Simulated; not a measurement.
Species: the iodine ion I41+. Configuration: [Ne] 3s2 (the NIST ground configuration).

Calculated with a radial shooting solver on a logarithmic mesh with Libxc functionals: Dirac Kohn-Sham, PBE, spin-unpolarised, spherical densities, finite nucleus; Fermi nuclear charge, rms radius 4.75 fm.

Energy parts (hartree):
total: -5578.35420
kinetic: 5981.77359
electron-nucleus: -12098.94368
Hartree: 636.06864
exchange-correlation: -97.25276

Orbitals (lengths in bohr, moments of r in powers of bohr):
\begin{tabular}{lrrr}
orbital & occ. & eigenvalue (hartree) & <r^2> \\ \hline
1s1/2 & 2 & -1308.965 & 0.001003 \\
2s1/2 & 2 & -279.2225 & 0.01554 \\
2p1/2 & 2 & -269.0498 & 0.01143 \\
2p3/2 & 4 & -257.6613 & 0.01261 \\
3s1/2 & 2 & -112.8052 & 0.08731 \\
3p1/2 & 0 & -109.2564 & 0.07957 \\
3p3/2 & 0 & -106.3184 & 0.08429 \\
4s1/2 & 0 & -60.45791 & 0.2947 \\
\end{tabular}

The highest occupied level is 3s1/2 at -3069.6 eV. The density falls to 0.001 e/bohr^3 at r = 0.73 bohr. For comparison, the ionisation energy in NIST's Atomic Spectra Database is 3096 eV (theoretical). In exact Kohn-Sham theory the highest level is minus the ionisation energy, but local and semilocal functionals leave it too shallow, through self-interaction and a potential that decays too fast; potentials with the right tail come closer. Summed over all electrons, <r^2> = 0.2810 bohr^2, which gives a Langevin (diamagnetic) susceptibility term of -0.223 x 10^-6 cm^3/mol. The electron density at the nucleus is 2.505e+05 e/bohr^3.

Cost: the run behind this took 0.05 s of wall time on one thread (processor not recorded).
